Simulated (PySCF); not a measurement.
Isomers of C7H11NO, one GFN2-xTB conformer each. Single-point energies are computed at PBE0/pcSseg-1 (PySCF, gas phase, no added dispersion term), electronic only.

```tsv
SMILES	GFN2-xTB relative energy (kcal/mol)
C=CC(=C)C(=O)N(C)C	6.9
N#C[C@H]1CCCCCO1	0.0
C#CC(=O)N(C)CCC	13.2
```

Conformers: `[CH2:1]=[CH:2][C:3](=[CH2:4])[C:5](=[O:6])[N:7]([CH3:8])[CH3:9]` with C1–C2–C3–C4 -177°, C2–C3–C5–O6 -97°, C3–C5–N7–C8 2°; `[N:1]#[C:2][C@H:3]1[CH2:4][CH2:5][CH2:6][CH2:7][CH2:8][O:9]1` with C2–C3–C4–C5 158°, C3–C4–C5–C6 -85°, C4–C5–C6–C7 74°, C5–C6–C7–C8 -55°; `[CH:1]#[C:2][C:3](=[O:4])[N:5]([CH3:6])[CH2:7][CH2:8][CH3:9]` with C2–C3–N5–C6 178°, C3–N5–C7–C8 87°, N5–C7–C8–C9 180°.

Q: What does PBE0/pcSseg-1 give for the same structures?

A: 
```tsv
SMILES	PBE0/pcSseg-1 E (Eh)	PBE0/pcSseg-1 (kcal/mol)	GFN2-xTB (kcal/mol)	point group
N#C[C@H]1CCCCCO1	-402.79382	0.0	0.0	C1
C=CC(=C)C(=O)N(C)C	-402.78406	6.1	6.9	C1
C#CC(=O)N(C)CCC	-402.75724	23.0	13.2	C1
```

Both levels put the same isomer lowest; measured from each level's own lowest isomer, the values differ by up to 9.8 kcal/mol (C#CC(=O)N(C)CCC: 13.2 against 23.0). As drawn, the lowest has a C≡N group, which the highest lacks; the highest has a C=O bond, a C≡C bond and a C(=O)–N unit, which the lowest lacks.

Q: Which frontier levels, dipoles and rotational constants go with these structures?

A: 
```
            SMILES  HOMO (eV, PBE0/pcSseg-1)  LUMO (eV)  dipole (D)      A, B, C (MHz)
  N#C[C@H]1CCCCCO1                     -8.02       0.41        4.06   2917, 1256, 1032
C=CC(=C)C(=O)N(C)C                     -6.80      -1.04        3.90   2205, 1299, 1210
   C#CC(=O)N(C)CCC                     -7.08      -0.79        4.20  2076, 1251, 839.1
```

Timing: 3 timed runs behind this (PBE0/pcSseg-1 NMR shielding; inputs of 20 atoms) needed 35 to 64 s of wall time each, on one thread (processor not recorded).
